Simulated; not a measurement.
The numbers below are computed, except where a source is named.
Po IV, configuration [Hg] 6p0.5 6d0.5 (fractional occupations, a model configuration). Code: a radial shooting solver on a logarithmic mesh with Libxc functionals. Model: Dirac Kohn-Sham, PW91, spin-unpolarised, spherical densities, finite nucleus; open shells fill j = l - 1/2 first; Fermi nuclear charge, rms radius 5.5628 fm.

Spin-orbit splittings of the eigenvalues, e(l+1/2) - e(l-1/2), with zeta = 2 splitting/(2l+1) and mean radii in bohr:

shell  occ.  splitting (eV)  zeta (eV)  <r> j=l-1/2  <r> j=l+1/2
2p        6            2457       1638      0.05291      0.06208
3p        6           551.9      368.0       0.1587       0.1754
3d       10           116.6      46.63       0.1521       0.1571
4p        6           137.0      91.30       0.3704       0.4052
4d       10           25.56      10.22       0.4079       0.4189
4f       14           5.981      1.709       0.4260       0.4320
5p        6           27.20      18.14       0.8588       0.9458
5d       10           3.502      1.401        1.141        1.178
5f        0         0.07322    0.02092        3.143        3.179
6p      0.5           3.739      2.493        2.192        2.409
6d      0.5          0.3642     0.1457        3.374        3.452

Timing: the run behind this needed 0.26 s on one thread of Arm Neoverse N1. The host was shared with other jobs, which can slow a run.
